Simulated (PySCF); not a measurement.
Electron correlation in Po⁺ (polonium, charge +1)

[Xe] 4f14 5d10 6s2 6p2 6d1, one real determinant (an excited configuration). All numbers are calculated (PySCF 2.14, the spin-free X2C one-electron Hamiltonian (Gaussian nucleus), in aug-cc-pwCVTZ-DK3). Frozen: [Xe] 4f14 5d10; 5 electrons correlated.

```json
{"level": "CCSD", "correlation energy (mhartree)": "-77.47"}
{"level": "(T)", "correlation energy (mhartree)": "-7.36"}
{"level": "CCSD(T)", "correlation energy (mhartree)": "-84.83"}
```

Diagnostics: T1 = 0.034, D1 = 0.1042, largest double amplitude 0.508.

Task: Is a single reference adequate?

Result: Not fully. The real determinant used has ⟨L²⟩ near 8 against 12 for a pure F term, so it mixes terms. Spin-orbit coupling is strong in this species (close to jj coupling), so the high-spin LS determinant is a model state, not a physical level. The outer electron is Rydberg-like, and this basis confines it to a smaller radius and binds it less than a complete one would. T1 exceeds 0.03, a sign that the reference determinant is poor. A double-excitation amplitude exceeds 0.15, a sign of near-degeneracy.

The reference is one real determinant that mixes LS terms of this configuration.

Spin-orbit coupling is strong in this species, so the high-spin LS determinant is a model state.
